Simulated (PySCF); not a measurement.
FS, doublet, at a GFN2-xTB geometry.

Here is a job for PySCF.
```python
from pyscf import gto, scf, dft

mol = gto.M(
    atom='''
S    -0.00000000   -0.00000000   -0.58553681
F     0.00000000    0.00000000    1.04095434
''',
    basis='def2-svp',
    spin=1,
    verbose=4,
)

mf = dft.UKS(mol)
mf.xc = 'blyp'
mf.kernel()
mf.analyze()
```

Problem. What does this run give for the number of basis functions, total energy, dipole moment, HOMO energy, nuclear repulsion energy, <S^2>?

Solution. 
The number of basis functions is 32, the total energy is -497.7459 Eh and the dipole moment comes out as 0.90 D. The HOMO energy is -5.36 eV and the nuclear repulsion energy comes out as 46.8503 Eh. The <S^2> is 0.752.

These values belong to the state on which the SCF converged, which isn't shown to be the lowest.
